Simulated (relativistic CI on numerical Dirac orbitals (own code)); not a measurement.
## Cm XXII: computed level list

Method of calculation: Dirac-Coulomb-Breit CI, orbitals from a KLI potential per configuration, model QED (radiative potential, 1s self-energy scaled to tabulated hydrogen-like ionisation energies), unscaled Slater integrals (own radial code, finite nucleus).

CI space (outside the closed core [Kr] 4d10 4f14): 5s2 5p6 5d7, 5s2 5p6 5d6 5f, 5s2 5p5 5d8, 5s2 5p6 5d6 6s, 5s2 5p4 5d9, 5s2 5p6 5d6 5g, 5s 5p6 5d8, 5s2 5p6 5d6 6p, 5s2 5p6 5d5 6s2, 5s2 5p6 5d5 5f 6s, 5s2 5p6 5d6 6d, 5p6 5d9, 5s2 5p6 5d5 6p2, 5s2 5p6 5d6 7s, 5s 5p5 5d9, 5s 5p6 5d6 6s2. Levels of other configurations are missing.

```tsv
No.	Configuration	Term	J	E (eV)	%	Landé g	jj configuration (%)
41	5s2 5p6 5d6 5f	4G°	9/2	132.890	18	1.161	5d5/2^2 5f5/2 (69)
42	5s2 5p6 5d6 6s	6D	7/2	133.091	66	1.453	5d3/2^3 5d5/2^3 6s (93)
43	5s2 5p6 5d6 5f	4F°	5/2	133.258	18	1.072	5d5/2^2 5f5/2 (42)
44	5s2 5p6 5d6 5f	4F°	7/2	133.512	24	1.120	5d5/2^2 5f5/2 (73)
45	5s2 5p6 5d6 5f	4F°	3/2	133.602	20	0.953	5d5/2^2 5f5/2 (39)
46	5s2 5p6 5d6 5f	4F°	7/2	133.917	26	1.266	5d5/2^2 5f7/2 (64)
47	5s2 5p6 5d6 5f	4I°	15/2	134.070	39	1.215	5d5/2^2 5f7/2 (94)
48	5s2 5p6 5d6 6s	6D	9/2	134.092	39	1.262	5d3/2^3 5d5/2^3 6s (92)
49	5s2 5p6 5d6 5f	4H°	13/2	134.184	26	1.101	5d5/2^2 5f5/2 (57)
50	5s2 5p6 5d6 6s	6D	3/2	135.004	41	1.542	5d3/2^3 5d5/2^3 6s (93)
51	5s2 5p6 5d6 6s	4D	5/2	135.275	44	1.251	5d3/2^3 5d5/2^3 6s (96)
52	5s2 5p6 5d6 6s	4D	7/2	135.732	46	1.104	5d3/2^3 5d5/2^3 6s (99)
53	5s2 5p6 5d6 6s	4D	1/2	135.820	49	1.088	5d3/2^3 5d5/2^3 6s (94)
54	5s2 5p6 5d6 5f	4G°	11/2	135.850	36	1.236	5d5/2^2 5f7/2 (86)
55	5s2 5p5 5d8	4G°	9/2	135.856	31	1.158	5p3/2^3 5d3/2^3 5d5/2^5 (51)
56	5s2 5p5 5d8	4F°	7/2	136.075	29	1.218	5p3/2^3 5d3/2^3 5d5/2^5 (76)
57	5s2 5p5 5d8	4D°	5/2	136.119	20	1.139	5p3/2^3 5d3/2^3 5d5/2^5 (40)
58	5s2 5p5 5d8	2G°	9/2	136.175	15	1.145	5p3/2^3 5d3/2^3 5d5/2^5 (28)
59	5s2 5p6 5d6 6s	4G	11/2	136.212	54	1.201	5d3/2^3 5d5/2^3 6s (100)
60	5s2 5p5 5d8	2S°	1/2	136.321	27	1.342	5p3/2^3 5d3/2^3 5d5/2^5 (59)
61	5s2 5p6 5d6 5f	4F°	9/2	136.371	31	1.222	5d5/2^2 5f7/2 (76)
62	5s2 5p6 5d6 6s	4H	13/2	136.552	70	1.184	5d3/2^3 5d5/2^3 6s (99)
63	5s2 5p6 5d6 5f	2F°	5/2	136.913	22	1.057	5d5/2^2 5f5/2 (44)
64	5s2 5p5 5d8	2D°	3/2	137.103	21	1.029	5p3/2^3 5d3/2^3 5d5/2^5 (34)
65	5s2 5p6 5d6 5f	4D°	3/2	137.522	18	1.151	5p3/2^3 5d3/2^3 5d5/2^5 (35)
66	5s2 5p6 5d6 5f	2I°	11/2	137.657	15	1.108	5d5/2^2 5f7/2 (42)
67	5s2 5p6 5d6 6s	2G	9/2	137.786	44	1.054	5d3/2^3 5d5/2^3 6s (98)
68	5s2 5p6 5d6 6s	2H	11/2	138.012	52	1.053	5d3/2^3 5d5/2^3 6s (99)
69	5s2 5p6 5d6 5f	4P°	1/2	138.207	26	1.419	5d5/2^2 5f7/2 (31)
70	5s2 5p5 5d8	4S°	3/2	138.344	19	1.542	5p3/2^3 5d3/2^3 5d5/2^5 (47)
71	5s2 5p6 5d6 6s	4F	5/2	138.391	31	1.157	5d3/2^3 5d5/2^3 6s (93)
72	5s2 5p6 5d6 6s	4F	3/2	138.616	50	0.753	5d3/2^3 5d5/2^3 6s (97)
73	5s2 5p6 5d6 6s	4D	7/2	138.688	31	1.193	5d3/2^3 5d5/2^3 6s (97)
74	5s2 5p5 5d8	4P°	5/2	138.848	41	1.349	5p3/2^3 5d3/2^3 5d5/2^5 (78)
75	5s2 5p5 5d8	2G°	7/2	139.042	24	1.048	5p3/2^3 5d3/2^3 5d5/2^5 (43)
76	5s2 5p6 5d6 5f	4G°	5/2	139.113	17	1.047	5d5/2^2 5f7/2 (36)
77	5s2 5p6 5d6 6s	4G	5/2	139.149	24	1.003	5d3/2^3 5d5/2^3 6s (96)
78	5s2 5p5 5d8	2G°	7/2	139.828	21	1.058	5p3/2^3 5d3/2^3 5d5/2^5 (47)
79	5s2 5p5 5d8	4D°	5/2	140.102	25	1.126	5p3/2^3 5d3/2^3 5d5/2^5 (56)
80	5s2 5p6 5d6 5f	2D°	3/2	140.234	22	1.254	5d5/2^2 5f7/2 (52)
81	5s2 5p6 5d6 5f	4G°	7/2	140.431	14	1.131	5d3/2^3 5d5/2^3 5f5/2 (37)
82	5s2 5p6 5d6 5f	6G°	9/2	140.453	31	1.087	5d3/2^3 5d5/2^3 5f5/2 (79)
83	5s2 5p6 5d6 5f	6D°	1/2	140.995	42	2.222	5d3/2^3 5d5/2^3 5f5/2 (80)
84	5s2 5p6 5d6 6s	4P	1/2	141.052	62	2.137	5d3/2^3 5d5/2^3 6s (88)
85	5s2 5p5 5d8	2G°	9/2	141.077	29	1.122	5p3/2^3 5d3/2^3 5d5/2^5 (49)
86	5s2 5p6 5d6 5f	4G°	7/2	141.090	18	1.106	5d5/2^2 5f7/2 (41)
87	5s2 5p6 5d6 5f	2F°	5/2	141.201	20	1.004	5d3/2^3 5d5/2^3 5f5/2 (39)
88	5s2 5p6 5d6 6s	4P	3/2	141.262	42	1.396	5d3/2^3 5d5/2^3 6s (92)
89	5s2 5p6 5d6 5f	4I°	11/2	141.431	26	1.094	5d3/2^3 5d5/2^3 5f5/2 (63)
90	5s2 5p6 5d6 5f	6D°	3/2	141.549	18	1.195	5d3/2^3 5d5/2^3 5f5/2 (71)
91	5s2 5p6 5d6 5f	4D°	7/2	141.696	24	1.221	5d5/2^2 5f7/2 (45)
92	5s2 5p6 5d6 6s	4D	5/2	141.776	28	1.251	5d3/2^3 5d5/2^3 6s (88)
93	5s2 5p5 5d8	2H°	11/2	141.777	53	1.104	5p3/2^3 5d3/2^3 5d5/2^5 (58)
94	5s2 5p6 5d6 5f	4G°	5/2	141.816	14	1.079	5d3/2^3 5d5/2^3 5f5/2 (65)
95	5s2 5p6 5d6 5f	2G°	9/2	141.861	17	1.158	5d3/2^3 5d5/2^3 5f5/2 (77)
96	5s2 5p6 5d6 6s	2G	9/2	141.980	47	1.158	5d3/2^3 5d5/2^3 6s (94)
97	5s2 5p6 5d6 6s	2G	7/2	142.224	34	1.047	5d3/2^3 5d5/2^3 6s (96)
98	5s2 5p6 5d6 5f	4I°	13/2	142.445	23	1.126	5d3/2^3 5d5/2^3 5f5/2 (57)
99	5s2 5p6 5d6 6s	2P	1/2	142.448	49	0.708	5d3/2^3 5d5/2^3 6s (87)
100	5s2 5p6 5d6 5f	4D°	3/2	142.491	21	0.881	5d3/2^3 5d5/2^3 5f5/2 (70)
101	5s2 5p6 5d6 5f	4G°	11/2	142.675	52	1.190	5d3/2^3 5d5/2^3 5f5/2 (60)
102	5s2 5p6 5d6 6s	2F	7/2	142.863	45	1.103	5d3/2^3 5d5/2^3 6s (95)
103	5s2 5p6 5d6 5f	2D°	5/2	142.896	23	1.314	5d3/2^3 5d5/2^3 5f5/2 (83)
104	5s2 5p6 5d6 6s	2D	3/2	142.948	39	1.001	5d3/2^3 5d5/2^3 6s (91)
105	5s2 5p6 5d6 5f	4H°	13/2	143.056	25	1.180	5d3/2^3 5d5/2^3 5f7/2 (64)
106	5s2 5p6 5d6 6s	2F	5/2	143.246	61	0.957	5d3/2^3 5d5/2^3 6s (97)
107	5s2 5p6 5d6 5f	4H°	7/2	143.340	19	1.128	5d3/2^3 5d5/2^3 5f5/2 (69)
108	5s2 5p6 5d6 5f	4H°	7/2	143.456	23	1.025	5d3/2^3 5d5/2^3 5f5/2 (49)
109	5s2 5p6 5d6 5f	2I°	11/2	143.682	34	1.080	5d3/2^3 5d5/2^3 5f5/2 (60)
110	5s2 5p6 5d6 5f	4F°	9/2	143.813	35	1.213	5d3/2^3 5d5/2^3 5f7/2 (76)
```

Energies count from the lowest computed level; ° marks odd parity. Filled j subshells are mostly left out of the jj labels.

The mean weight of the leading LS term, summed over parents, in these 70 levels is 32 %, and that of the leading jj configuration (from the same eigenvectors) 69 %, so jj coupling describes them better and the LS labels are nominal.

At this charge energies of transitions that change n are usually good to better than 1 %, and those within a shell (Δn = 0) to a few per cent. Terms inside the open d or f shell come out 10 to 20 % too wide with unscaled integrals.

LS names give the leading component of a level, which can be under half, so a name can repeat, a term be missing and a line seem to break the LS rules.

The run behind this needed 3.8 s (wall time) on one thread (processor not recorded).
